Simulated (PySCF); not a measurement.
C7H10S2Si.
Z-matrix (Å and degrees, PBE0-D3(BJ)/def2-SVP geometry), rows numbered from 1:
```
C 
S   1  1.7974
C   2  1.7608  1  103.16
C   3  1.3974  2  124.79  1    -2.39
C   4  1.3945  3  120.51  2  -179.77
C   5  1.3957  4  121.04  3     0.35
S   6  1.7761  5  125.15  4  -179.92
Si  7  2.1435  6  104.57  5    -7.02
C   6  1.4032  5  118.42  4    -0.35
C   9  1.3859  6  120.65  5     0.04
H   1  1.1001  2  111.92  3    63.78
H   1  1.1001  2  111.69  3   -60.16
H   1  1.0986  2  105.66  3  -178.16
H   4  1.0905  3  120.98  2     0.25
H   5  1.0926  4  118.01  3  -179.48
H   8  1.4934  7  111.92  6   -58.94
H   8  1.4940  7  112.52  6    63.77
H   8  1.4895  7  102.99  6  -177.81
H   9  1.0927  6  119.67  5  -179.92
H  10  1.0932  3  119.63  2    -0.45
```

Jobs on this species (20 atoms, 98 electrons) with PySCF (density fitting). Hardware of each: an Arm Neoverse V1 with one thread, shared host. The host was shared with other jobs, so the times are rough.

| level and settings | work | basis functions | SCF cycles | wall time |
| --- | --- | --- | --- | --- |
| PBE0/pcSseg-1, IEF-PCM methanol | shieldings, ring-centre shieldings, charges and field gradients | 241 | ? | ? |
| PBE0/pcSseg-1, IEF-PCM water | shieldings, ring-centre shieldings | 241 | 13 | 52 s |
| PBE0-D3(BJ)/def2-SVP, grid level 1 | geometry optimisation from a GFN2-xTB start | 202 | 44 | 2.5 min |

Question: Fill in the missing figures.

Answer: 
- PBE0/pcSseg-1, IEF-PCM methanol; shieldings, ring-centre shieldings, charges and field gradients: 55 s, 13 SCF cycles

Question: What do all jobs in the table cost together?

Answer: About 4.3 min; the longest takes about 58 % of that, and about 2.9 times as long as the shortest.
